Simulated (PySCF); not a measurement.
Al(H)2(F)(HNMe2) (C2H9AlFN), SMILES CNC.[F][AlH2] (of its parts, which are bonded in the computed structure), neutral, multiplicity 1.

Coordinates come from a B3LYP-D3(BJ)/def2-SVP optimisation. The structure was generated by enumeration; whether it is a known compound was not checked.

Two levels are set side by side: TDDFT-PBE/def2-SVPD (PySCF) and TDDFT-ωB97X/def2-SVPD (PySCF). Vertical, same geometry. The lowest singlet is HOMO→LUMO 100 % with PBE and HOMO→LUMO+1 53 %, HOMO→LUMO 23 % with the other functional; states are paired by order. Differences are taken from unrounded values.

```csv
quantity,TDDFT-ωB97X
lowest singlet excitation (eV),7.19
lowest triplet excitation (TDA) (eV),6.85
first bright state (f over 0.05) (eV),7.57
its oscillator strength,0.10
```

What does TDDFT-PBE give, and how far is it from TDDFT-ωB97X? (The exact figures need the calculation; the answer reports its results.)


```tsv
quantity	TDDFT-PBE	TDDFT-PBE minus TDDFT-ωB97X
lowest singlet excitation (eV)	5.51	-1.68
lowest triplet excitation (TDA) (eV)	5.41	-1.44
first bright state (f over 0.05) (eV)	7.10	-0.48
its oscillator strength	0.08	-0.02
```

A lower first singlet is the usual sign of a functional without exact exchange. Differences between two approximate levels are no errors against the true value.

Rough cost on one machine, each run with all the roots and properties that it gave: TDDFT-ωB97X against TDDFT-PBE about 9 times.
